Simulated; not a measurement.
A set of 12 reactions (substitution), with CCSD(T)/CBS values in kJ/mol:

```tsv
reaction	ΔE
`CNC(C)C` + `[OH][SnH2][F]` → `CC(C)[O][SnH2][F]` + CH₃NH₂	12.5
`OC(F)[SiH2]S` + `O[SiH2]O` → `O[SiH2]OC(O)F` + `[SiH3]S`	6.8
`CC(O)CCO` + NH₃ → `NCCO` + `CCO`	58.6
`C=C(O)[SiH2]C=O` + `OC[SiH2]S` → `O=COC[SiH2]S` + `C=C(O)[SiH3]`	-55.8
`C=C([SiH3])CCl` + `BO` → `BOC(=C)[SiH3]` + `CCl`	44.5
`C=CC(C)=N` + `C[NH][InH2]` → `C[N](C)[InH2]` + `C=CC=N`	48.5
`[CH3][Al]([CH3])[N]=C=O` + `NB(O)O[SiH3]` → `COB(N)O[SiH3]` + `[CH3][AlH][N]=C=O`	101.7
`CC(F)OCF` + `BO` → `BOCF` + `CC(O)F`	14.2
`O[B-]1(F)OC(C(F)(F)F)=CC(C(F)(F)F)=[O+]1` + `[OH][In]([F])[F]` → `FC(F)(F)C1=CC(C(F)(F)F)=[O+][In-]([F])([F])[O]1` + `OB(O)F`	-129.0
`FC/C(F)=C\C(F)(F)F` + `BNC` → `BN(C)CF` + `F/C=C/C(F)(F)F`	-3.0
`C=CCC(=O)O` + `C=CCN[SiH3]` → `C=CCN([SiH3])C=C` + `CC(=O)O`	-6.7
`CC(C)(C)S` + `N[SiH](N)S` → `CN[SiH](N)S` + `CC(C)S`	51.0
```

Computed with an electronic-structure code on PBE0-D4/def2-TZVP structures; ΔE is electronic, products minus reactants. CCSD(T)/CBS adds triple-zeta CCSD(T) − MP2 to the extrapolated MP2 energy (def2 sets, frozen cores). This one scheme is used for every species. Double bonds are as drawn, so ΔE can hold a change between cis and trans. Functionals use def2-TZVPP. B3LYP here is the variant with VWN-RPA as its local correlation; programs differ in this. def2 core potentials past Kr. For In, Sn outer-core shells are correlated without core-valence functions, which leaves a few kJ/mol of doubt a bond. Each species was taken in one conformer, which may not be the lowest.

Question: Give the mean, mean absolute and largest difference (level minus CCSD(T)/CBS, kJ/mol) for: PBE0-D4, B3LYP-D4, ωB97X-V, ωB97M-V, B2PLYP, PBE, r2SCAN, PBE0, MP2/def2-TZVPP, SCS-MP2/def2-TZVPP, CCSD(T)/def2-TZVPP, HF/def2-QZVPP, SCS-MP2/def2-QZVPP, HF/CBS(def2). (Best estimate.)

Answer: The calculation gave: 
```csv
level,mean,mean absolute,largest
PBE0-D4,-1.1,4.9,14.7
B3LYP-D4,-3.5,5.2,-9.7
ωB97X-V,-2.5,5.0,10.8
ωB97M-V,-0.3,3.4,11.1
B2PLYP,-2.4,3.9,-8.2
PBE,-0.8,7.1,27.1
r2SCAN,-1.6,5.3,14.4
PBE0,-1.4,5.5,15.2
MP2/def2-TZVPP,1.5,4.0,9.0
SCS-MP2/def2-TZVPP,-1.2,2.7,-6.6
CCSD(T)/def2-TZVPP,-1.0,2.4,-6.9
HF/def2-QZVPP,-10.3,13.6,-31.3
SCS-MP2/def2-QZVPP,-0.6,1.5,-3.9
HF/CBS(def2),-10.4,13.7,-31.3
```

The largest T1 diagnostic in the set is 0.018, for `[OH][In]([F])[F]` (customary mark 0.02).

CCSD(T)/CBS is a level of theory with its own doubt, and the functionals carry their triple-zeta basis error, so these figures describe this set and don't rank the functionals.

Wall times of runs on species here (4 to 18 atoms): PBE0-D4/def2-TZVPP single point (47 runs), 0.46 to 11 s each on 2 to 11 threads, plus one NVIDIA H100 GPU for 8 of the runs; B97M-V/def2-TZVPP single point (36 runs), 1.2 to 19 s each on 2 to 11 threads, plus one NVIDIA H100 GPU for 4 of the runs; CCSD(T)/def2-QZVPP single point (5 runs), 10 to 37 s each on 2 threads, plus one NVIDIA H100 GPU for 2 of the runs; PBE0-D4/def2-TZVP vibrational analysis (33 runs), 7.5 s to 5.1 min each on 2 to 4 threads, plus one NVIDIA H100 GPU for 2 of the runs. They ran on various AMD EPYC, Arm Neoverse and Intel Xeon processors (where recorded). Some hosts and some GPUs were shared, and the program was a development build.
